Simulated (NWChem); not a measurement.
```json
[
 {"": "A", "SMILES": "CO[SiH2]Cl", "formula": "CH5ClOSi", "geometry optimised at": "PBE0/def2-SVP"},
 {"": "B", "SMILES": "CO[SiH2]F", "formula": "CH5FOSi", "geometry optimised at": "PBE0/def2-SVP"},
 {"": "C", "SMILES": "CO[SiH2]Br", "formula": "CH5BrOSi", "geometry optimised at": "PBE0/def2-SVP"},
 {"": "D", "SMILES": "FB(Cl)Br", "formula": "BBrClF", "geometry optimised at": "PBE0/def2-SVP"}
]
```

Q: Rank by vertical ionisation energy (ΔSCF), lowest first, as NWChem gives it at PBE/def2-SVP. Flexible species stand in one conformer each, which need not be the lowest.

A: C (9.85 eV), A (10.10 eV), B (10.52 eV), D (10.83 eV)
